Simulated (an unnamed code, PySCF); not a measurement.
C₅H₁₂Be (SMILES [CH3][Be][C](C)(C)C), singlet, at a GFN2-xTB geometry (such geometries of metal compounds can be far from the true shape), atoms displaced at random by about 0.08 Å a coordinate. Base run: HF/STO-3G, gradient in PySCF.

PySCF was given this input:
```python
from pyscf import gto, scf

mol = gto.M(
    atom='''
Be    0.60890488    1.10314703   -0.24321607
C     1.59446577    2.44896807   -0.52691214
H     2.56948244    2.52901810   -0.26077499
H     1.20432397    3.40477628    0.00029186
H     1.57622569    2.87597091   -1.59869805
C    -0.36376550   -0.38613901    0.12152536
C    -1.77646853   -0.09056339    0.13993212
C    -0.00864896   -1.34931240   -1.02958111
C     0.25118490   -1.12841380    1.43628390
H    -2.26594972   -1.02164983    0.33894775
H    -2.18112658    0.22811040   -0.63493400
H    -2.03664124    0.57041506    0.97654784
H    -0.45512856   -1.15950103   -2.05008371
H     0.99199250   -1.74324672   -1.11750426
H    -0.56560458   -2.28203495   -0.93868641
H     1.16923482   -1.26910175    1.37644832
H    -0.01209408   -0.25035120    2.24285979
H    -0.35058903   -1.99966766    1.58843140
''',
    basis='sto-3g',
    verbose=4,
)

mf = scf.RHF(mol)
mf.kernel()
g = mf.nuc_grad_method()
grad = g.kernel()
```

Programs used: unnamed code, PySCF; a row that names a program was run with it.

The coordinate followed is z of atom 3.

Each row names what was changed in the base input (with any setting that the change needs).

| change | dE/dx (Eh/bohr) | net force (Eh/bohr) |
|---|---|---|
| base | -0.020613 | 0.000000 |
| density fitting = on; auxbasis_response = off | -0.020620 | 0.000880 |
| finite difference step (bohr) = 0.01; conv_tol = 1e-11 | -0.020610 | - |
| density fitting = on | -0.020611 | 0.000000 |
| code = unnamed | -0.020613 | 0.000000 |
| finite difference step (bohr) = 0.2; conv_tol = 1e-11 | -0.019483 | - |
| finite difference step (bohr) = 1e-3; conv_tol = 1e-11 | -0.020613 | - |
| finite difference step (bohr) = 0.05; conv_tol = 1e-11 | -0.020541 | - |
| finite difference step (bohr) = 1e-5; conv_tol = 1e-11 | -0.020613 | - |
| conv_tol = 1e-11 | -0.020613 | 0.000000 |
| conv_tol = 1e-6 | -0.020612 | 0.000000 |
| finite difference step (bohr) = 1e-4; conv_tol = 1e-11 | -0.020613 | - |

The net force is zero for an exact gradient.
